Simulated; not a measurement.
Consider the formal exchange of groups at the Al–C bond: `[CH3][Al]([CH3])[CH2]F` + `C=COB(O)O` → `[CH3][Al]([CH3])[O]B(O)O` + `C=CCF`.

Gas-phase electronic energies from the program, PBE0-D4/def2-TZVP geometries. CCSD(T)/CBS is the MP2 limit (def2-TZVPP, def2-QZVPP) plus CCSD(T) − MP2 in def2-TZVPP, frozen cores. This one scheme is used for every species. One conformer a species, not always the lowest.

```json
{"species": "`[CH3][Al]([CH3])[CH2]F`", "CCSD/CBS(def2) energy (Eh)": "-460.74858"}
{"species": "`C=COB(O)O`", "CCSD/CBS(def2) energy (Eh)": "-329.52182"}
{"species": "`[CH3][Al]([CH3])[O]B(O)O`", "CCSD/CBS(def2) energy (Eh)": "-573.45965"}
{"species": "`C=CCF`", "CCSD/CBS(def2) energy (Eh)": "-216.89528"}
```

Task: Work out ΔE.

Result: ΔE = (-573.45965) + (-216.89528) − (-460.74858) − (-329.52182) = -0.08453 Eh = -2.30 eV. CCSD(T)/CBS gives -2.28 eV.

Largest T1 diagnostic among the species: 0.012.

From PBE to PBE0 (25 % exact exchange), in def2-TZVPP and without D4, ΔE moves by −0.09 eV.

Wall times of runs on species here: PBE0-D4/def2-TZVP vibrational analysis (3 runs), 89 s to 2.6 min each. They ran on 2 to 4 threads of various AMD EPYC and Arm Neoverse processors. Shared hosts; development build.
